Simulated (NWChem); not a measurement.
```tsv
	SMILES	formula	geometry optimised at
A	[GeH][SiH3]	GeSiH4, singlet	PBE0/def2-SVP
B	[Cl][Al]([Cl])[SH]	AlHSCl2	PBE0/def2-SVP
C	[F][Mo](=[S])(=[S])[SH]	MoHS3F	PBE0/def2-SVP
D	[Cl][WH3]([Cl])[Cl]	WH3Cl3	PBE-D3(BJ)/def2-SVP
```

Q: Rank by lowest singlet excitation energy, lowest first, as NWChem gives it at B3LYP/def2-SVP, full TDDFT; def2 core potentials past Kr. Flexible species stand in one conformer each, which need not be the lowest.

A: A (1.91 eV), C (2.50 eV), D (3.02 eV), B (5.67 eV)
